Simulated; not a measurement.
A set of 12 reactions (ligand exchange), with CCSD(T)/CBS values in kJ/mol:

```json
{"reaction": "`NC(=O)N[SiH3]` + `N=C(O)F` → `O/C(F)=N/[SiH3]` + `NC(N)=O`", "ΔE": "4.9"}
{"reaction": "`[CH3][GeH]([NH2])[NH2]` + HCl → `[CH3][GeH]([NH2])[Cl]` + NH₃", "ΔE": "-82.5"}
{"reaction": "`C[SiH2]F` + `CC(=O)O` → `C[SiH2]OC(C)=O` + H–F", "ΔE": "46.9"}
{"reaction": "`O[SiH2][SiH](O)F` + CH₃OH → `CO[SiH2][SiH](O)F` + H₂O", "ΔE": "-3.8"}
{"reaction": "`C#[C][Zr]([F])([Cl])[Cl]` + H₂S → `[F][Zr]([SH])([Cl])[Cl]` + `C#C`", "ΔE": "-65.3"}
{"reaction": "`OC[SiH2]CCl` + HBr → `ClC[SiH2]Br` + CH₃OH", "ΔE": "-109.5"}
{"reaction": "`[OH][GeH2][SiH](O)O` + HCl → `[OH][GeH2][SiH](O)Cl` + H₂O", "ΔE": "-2.4"}
{"reaction": "`[SiH3][O][InH2]` + HCl → `[Cl][InH2]` + `O[SiH3]`", "ΔE": "-65.6"}
{"reaction": "`C[Si](C)(F)F` + HI → `C[Si](C)(F)I` + H–F", "ΔE": "60.6"}
{"reaction": "`[BH2][GeH]([CH3])[CH3]` + `[CH3][GeH]([NH2])[F]` → `B[NH][GeH]([CH3])[F]` + `[CH3][GeH2][CH3]`", "ΔE": "-155.9"}
{"reaction": "`O[SiH2][SiH](O)Cl` + `O[SiH](O)S` → `O[SiH](O)S[SiH](O)Cl` + `O[SiH3]`", "ΔE": "-90.8"}
{"reaction": "`O[Si]O[SiH3]` + `[NH2][GeH3]` → `[SiH3][NH][GeH3]` + `O[Si]O`", "ΔE": "41.1"}
```

Computed with an electronic-structure code on PBE0-D4/def2-TZVP structures; ΔE is electronic, products minus reactants. CCSD(T)/CBS adds triple-zeta CCSD(T) − MP2 to the extrapolated MP2 energy (def2 sets, frozen cores). This one scheme is used for every species. Functionals use def2-TZVPP. B3LYP here is the variant with VWN-RPA as its local correlation; programs differ in this. Elements past krypton have def2 core potentials. For Br, Ge, I, In, Zr outer-core shells are correlated without core-valence functions, which leaves a few kJ/mol of doubt a bond. Scalar relativity is left out up to krypton. One conformer a species, not always the lowest.

(1) Give the mean, mean absolute and largest difference (level minus CCSD(T)/CBS, kJ/mol) for: PBE-D4, r2SCAN-D4, PBE0-D4, B3LYP-D4, PBE, r2SCAN, PBE0, HF/def2-TZVPP, SCS-MP2/def2-TZVPP, CCSD/def2-TZVPP, HF/def2-QZVPP, SCS-MP2/def2-QZVPP, MP2/CBS(def2), CCSD/CBS(def2). (Best estimate.)

The largest T1 diagnostic in the set is 0.017, for `[F][Zr]([SH])([Cl])[Cl]` (customary mark 0.02).

CCSD(T)/CBS is a level of theory with its own doubt, and the functionals carry their triple-zeta basis error, so these figures describe this set and don't rank the functionals.

Answers

(1) The program gave:
```
             level  mean  mean absolute  largest
            PBE-D4   0.3            5.3     12.3
         r2SCAN-D4   0.6            4.5      8.9
           PBE0-D4  -1.3            4.5    -10.9
          B3LYP-D4   1.2            4.8      9.5
               PBE   1.8            6.1     17.9
            r2SCAN   1.0            5.1     10.5
              PBE0   0.0            5.3    -13.3
     HF/def2-TZVPP   2.1           11.5     28.8
SCS-MP2/def2-TZVPP   1.2            3.6      7.6
   CCSD/def2-TZVPP   3.5            4.1     14.3
     HF/def2-QZVPP   2.3           11.5     30.3
SCS-MP2/def2-QZVPP  -0.3            2.8     -5.9
     MP2/CBS(def2)  -4.4            4.4    -12.6
    CCSD/CBS(def2)   0.7            1.7      4.3
```

Wall-clock times of runs on species here (2 to 14 atoms): PBE-D4/def2-TZVPP single point (42 runs), 0.2 to 14 s each on 2 to 4 threads, plus one NVIDIA H100 GPU for 3 of the runs; B3LYP-D4/def2-TZVPP single point (42 runs), 0.25 to 9.5 s each on 2 to 4 threads, plus one NVIDIA H100 GPU for 3 of the runs; r2SCAN-D4/def2-TZVPP single point (42 runs), 0.45 to 15 s each on 2 to 4 threads, plus one NVIDIA H100 GPU for 3 of the runs; MP2/def2-QZVPP single point (29 runs), 4.3 to 40 s each on 2 to 4 threads, plus one NVIDIA H100 GPU for 5 of the runs; CCSD(T)/def2-TZVPP single point (42 runs), 0.25 s to 5.2 min each on 2 to 4 threads, plus one NVIDIA H100 GPU for 8 of the runs; PBE0-D4/def2-TZVP vibrational analysis (32 runs), 0.8 s to 4.8 min each on 2 to 4 threads. They ran on various AMD EPYC, Arm Neoverse and Intel Xeon processors (where recorded). Some hosts and some GPUs were shared, and the program was a development build.
